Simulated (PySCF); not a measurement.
SMILES C(=C/[SeH])/C=C (GFN2-xTB optimised geometry):

```
11

C      2.613    -0.600     0.000
C      1.284    -0.600     0.000
C      0.471     0.589     0.000
C     -0.866     0.586     0.000
Se    -1.926    -0.992     0.000
H      3.175     0.320     0.000
H      3.183    -1.512     0.000
H      0.736    -1.539     0.000
H      0.989     1.539     0.000
H     -1.439     1.500     0.000
H     -3.183    -0.277     0.000
```

Computed with B3LYP/def2-TZVP (PySCF 2.14.0).

What are the frontier orbital energies and the dipole moment?

HOMO-2 -8.88 eV, HOMO-1 -7.65 eV, HOMO -5.90 eV, LUMO -1.17 eV, LUMO+1 -0.19 eV; dipole moment 0.90 D.

On the same geometry PBE/def2-TZVP (PySCF 2.14.0) gives HOMO-2 -7.82 eV, HOMO-1 -6.76 eV, HOMO -5.14 eV, LUMO -1.86 eV, LUMO+1 -0.85 eV; dipole moment 0.90 D.

Meta-Löwdin charges at B3LYP/def2-TZVP: C1 -0.26, C2 -0.10, C3 -0.13, C4 -0.23, Se5 0.05, H6 0.12, H7 0.12, H8 0.11, H9 0.12, H10 0.13, H11 0.06.
